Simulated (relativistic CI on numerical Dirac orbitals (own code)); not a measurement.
Ac LXVII: computed level list

Computed by Dirac-Coulomb-Breit CI, KLI orbitals optimised for each configuration, a model potential for QED, unscaled Slater integrals (own radial code, finite nucleus).

Configuration list (outside the closed core [Ne]): 3s2 3p6 3d5, 3s2 3p5 3d6, 3s2 3p4 3d7, 3s 3p6 3d6, 3p6 3d7, 3s 3p5 3d7, 3s2 3p6 3d4 4s, 3s2 3p6 3d4 4p, 3s2 3p4 3d6 4s, 3s2 3p6 3d4 4d, 3s2 3p4 3d6 4p, 3s2 3p5 3d5 4s, 3s2 3p6 3d4 4f, 3s 3p5 3d6 4s, 3s2 3p5 3d5 4p, 3s 3p5 3d6 4p, 3s2 3p6 3d3 4s2, 3s 3p6 3d5 4s, 3s2 3p6 3d3 4s 4p, 3p6 3d6 4p. Levels of other configurations are missing.

The lowest level is 3s2 3p6 3d5 2D_5/2, with 28 % of that term; Hund's rules for 3s2 3p6 3d5 give 6S with J = 5/2, of which the calculation keeps J, while another term leads.

| No. | Configuration | Term | J | E (10³ cm⁻¹) | % | jj configuration (%) |
| --- | --- | --- | --- | --- | --- | --- |
| 1 | 3s2 3p6 3d5 | 2D | 5/2 | 0.0 | 28 | 3d5/2 (99) |
| 2 | 3s2 3p6 3d5 | 6S | 5/2 | 1246.8 | 30 | 3d3/2^3 3d5/2^2 (98) |
| 3 | 3s2 3p6 3d5 | 4G | 7/2 | 1358.9 | 30 | 3d3/2^3 3d5/2^2 (100) |
| 4 | 3s2 3p6 3d5 | 2H | 11/2 | 1365.5 | 47 | 3d3/2^3 3d5/2^2 (100) |
| 5 | 3s2 3p6 3d5 | 4D | 3/2 | 1384.0 | 36 | 3d3/2^3 3d5/2^2 (99) |
| 6 | 3s2 3p6 3d5 | 2G | 9/2 | 1432.5 | 37 | 3d3/2^3 3d5/2^2 (99) |
| 7 | 3s2 3p6 3d5 | 2D | 5/2 | 1477.7 | 40 | 3d3/2^3 3d5/2^2 (99) |
| 8 | 3s2 3p6 3d5 | 2F | 7/2 | 1520.4 | 39 | 3d3/2^3 3d5/2^2 (99) |
| 9 | 3s2 3p6 3d5 | 2S | 1/2 | 1534.0 | 36 | 3d3/2^3 3d5/2^2 (97) |
| 10 | 3s2 3p6 3d5 | 2D | 3/2 | 1721.6 | 67 | 3d3/2^3 3d5/2^2 (98) |
| 11 | 3s2 3p6 3d5 | 6S | 5/2 | 2591.9 | 39 | 3d3/2^2 3d5/2^3 (98) |
| 12 | 3s2 3p6 3d5 | 4G | 11/2 | 2682.3 | 51 | 3d3/2^2 3d5/2^3 (100) |
| 13 | 3s2 3p6 3d5 | 4D | 7/2 | 2685.5 | 52 | 3d3/2^2 3d5/2^3 (100) |
| 14 | 3s2 3p6 3d5 | 4G | 9/2 | 2705.0 | 65 | 3d3/2^2 3d5/2^3 (99) |
| 15 | 3s2 3p6 3d5 | 2I | 13/2 | 2728.7 | 100 | 3d3/2^2 3d5/2^3 (100) |
| 16 | 3s2 3p6 3d5 | 4D | 1/2 | 2769.7 | 79 | 3d3/2^2 3d5/2^3 (99) |
| 17 | 3s2 3p6 3d5 | 4P | 3/2 | 2776.6 | 54 | 3d3/2^2 3d5/2^3 (99) |
| 18 | 3s2 3p6 3d5 | 2F | 5/2 | 2785.3 | 42 | 3d3/2^2 3d5/2^3 (99) |
| 19 | 3s2 3p6 3d5 | 2H | 9/2 | 2835.2 | 53 | 3d3/2^2 3d5/2^3 (100) |
| 20 | 3s2 3p6 3d5 | 2G | 7/2 | 2861.8 | 61 | 3d3/2^2 3d5/2^3 (100) |
| 21 | 3s2 3p6 3d5 | 2D | 3/2 | 2886.0 | 81 | 3d3/2^2 3d5/2^3 (97) |
| 22 | 3s2 3p6 3d5 | 4F | 5/2 | 2890.5 | 66 | 3d3/2^2 3d5/2^3 (99) |
| 23 | 3s2 3p6 3d5 | 2G | 7/2 | 2954.4 | 49 | 3d3/2^2 3d5/2^3 (99) |
| 24 | 3s2 3p6 3d5 | 4P | 1/2 | 2957.9 | 50 | 3d3/2^2 3d5/2^3 (96) |
| 25 | 3s2 3p6 3d5 | 2G | 9/2 | 3048.6 | 81 | 3d3/2^2 3d5/2^3 (99) |
| 26 | 3s2 3p6 3d5 | 2P | 3/2 | 3212.1 | 74 | 3d3/2^2 3d5/2^3 (99) |
| 27 | 3s2 3p6 3d5 | 2D | 5/2 | 3259.7 | 83 | 3d3/2^2 3d5/2^3 (98) |
| 28 | 3s2 3p6 3d5 | 4P | 5/2 | 4048.2 | 32 | 3d3/2 3d5/2^4 (99) |
| 29 | 3s2 3p6 3d5 | 2F | 7/2 | 4145.2 | 28 | 3d3/2 3d5/2^4 (100) |
| 30 | 3s2 3p6 3d5 | 2H | 11/2 | 4153.2 | 52 | 3d3/2 3d5/2^4 (100) |

Energies count from the lowest computed level. Filled j subshells are mostly left out of the jj labels.

The mean weight of the leading LS term, summed over parents, in these 30 levels is 53 %, and that of the leading jj configuration (from the same eigenvectors) 99 %, so jj coupling describes them better and the LS labels are nominal.

At this charge energies of transitions that change n are usually good to better than 1 %, and those within a shell (Δn = 0) to a few per cent.

LS names give the leading component of a level, which can be under half, so a name can repeat, a term be missing and a line seem to break the LS rules.

The run behind this took 19 s of wall time on one thread (processor not recorded).
